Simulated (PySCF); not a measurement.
Si(Me)(Cl)3 (CH3Cl3Si), SMILES C[Si](Cl)(Cl)Cl. Heavy atoms are numbered as in [CH3:1][Si:2]([Cl:3])([Cl:4])[Cl:5]. Hydrogens are named by the atom that carries them.

Geometry: B3LYP-D3(BJ)/def2-SVP. The isomer is the one that the SMILES or the coordinates give; other isomers of the formula were not compared.

Method: PBE/def2-TZVP (PySCF).

ESP charges are fitted to the potential on shells at 1.4 to 2.0 van der Waals radii. Atomic charges (e), one atom of each kind:

| atom | meta-Löwdin | Löwdin | IAO | ESP fit | Mulliken |
|---|---|---|---|---|---|
| C1 (CH3) | -0.61 | -0.46 | -0.75 | -0.53 | -0.44 |
| Si2 | 0.94 | -0.75 | 1.06 | 0.19 | 0.56 |
| Cl3 | -0.26 | 0.26 | -0.28 | -0.07 | -0.19 |
| H on C1 | 0.15 | 0.14 | 0.18 | 0.19 | 0.15 |

Computed Mayer and Wiberg (Löwdin basis) orders of the bonds:
```json
[
 {"bond": "C1–Si2", "Mayer": "1.03", "Wiberg": "1.26"},
 {"bond": "Si2–Cl3", "Mayer": "1.20", "Wiberg": "1.83"},
 {"bond": "Si2–Cl4", "Mayer": "1.20", "Wiberg": "1.83"},
 {"bond": "Si2–Cl5", "Mayer": "1.20", "Wiberg": "1.83"}
]
```
